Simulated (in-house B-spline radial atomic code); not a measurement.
Successive ionisation energies of roentgenium; each step leads to the configuration of the next row (after the last: [Ar] 3d3/2(2)). Dirac energy differences include first-order Breit, QED and recoil terms. NIST's values go from ground level to ground level; the uncertainty of those that are theory runs from under 0.1 % in few-electron ions to several per cent in heavy many-electron ones. Computed with an all-electron radial atomic-structure program (B-spline basis): Dirac-Hartree-Fock, jj configuration that fills j = l - 1/2 first, finite nuclei.

For ions that NIST doesn't list, the configuration is carried over from the isoelectronic series.

A number in brackets counts the electrons of a j subshell.

| ion | configuration | ionisation energy (eV) | highest orbital | largest mean radius (bohr) |
| --- | --- | --- | --- | --- |
| Rg84+ | [Ar] 3d3/2(4) 3d5/2(5) | 12209.9 | 3d5/2 | 0.11942 |
| Rg85+ | [Ar] 3d3/2(4) 3d5/2(4) | 12427.0 | 3d5/2 | 0.11899 |
| Rg86+ | [Ar] 3d3/2(4) 3d5/2(3) | 12645.6 | 3d5/2 | 0.11856 |
| Rg87+ | [Ar] 3d3/2(4) 3d5/2(2) | ? | ? | ? |
| Rg88+ | [Ar] 3d3/2(4) 3d5/2(1) | 13087.7 | 3d5/2 | 0.11771 |
| Rg89+ | [Ar] 3d3/2(4) | ? | ? | ? |
| Rg90+ | [Ar] 3d3/2(3) | 14042.4 | 3d3/2 | 0.11681 |

**Question.** Fill in the row of Rg87+.

**Answer.** ionisation energy (eV): 12865.9; highest orbital: 3d5/2; largest mean radius (bohr): 0.11814.

**Question.** Fill in the row of Rg89+.

**Answer.** ionisation energy (eV): 13806.1; highest orbital: 3d3/2; largest mean radius (bohr): 0.11729.

Cost: 8 timed runs behind this took 0.18 to 0.34 s of wall time each (median 0.27 s), on one thread (processor not recorded).
